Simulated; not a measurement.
Kinetic energies: the exact non-interacting value of the Kohn-Sham orbitals and orbital-free approximations, as 100 (|E| - |E exact|)/|E exact|, negative where the magnitude is too small. Species: P3+ [Ne] 3s2; Mt4+ [Rn] 5f14 6d5; Os3+ [Xe] 4f14 5d5. All-electron calculation, non-relativistic Kohn-Sham, exchange-only PBE, spin-polarised, spherical densities, point nucleus. Program: a radial shooting solver on a logarithmic mesh with Libxc functionals. Every spin shell is full or empty, so the densities are truly spherical. Functionals are evaluated on that one density, not self-consistently.

functional           P3+     Mt4+     Os3+
exact (hartree)  338.451  38379.2  16288.0
Thomas-Fermi       -7.44    -4.17    -4.72
TF + vW           +55.09   +27.73   +31.33
TF + vW/9          -0.49    -0.62    -0.72
TF + vW/5          +5.07    +2.21    +2.49
APBEK              +0.31    +0.06    +0.02
revAPBEK           +0.69    +0.17    +0.16
Perdew 92          -0.48    -0.62    -0.71
Thakkar            0.00    -0.85    -0.79
LKT               +31.79   +14.18   +16.21
PG1               +25.83   +11.02   +12.64
DePristo-Kress     +0.06    -0.20    -0.22
Ernzerhof          +0.18    -0.44    -0.50

Time and hardware: 3 timed runs behind this took 0.1 to 0.31 s of wall time each, on one thread (processor not recorded).
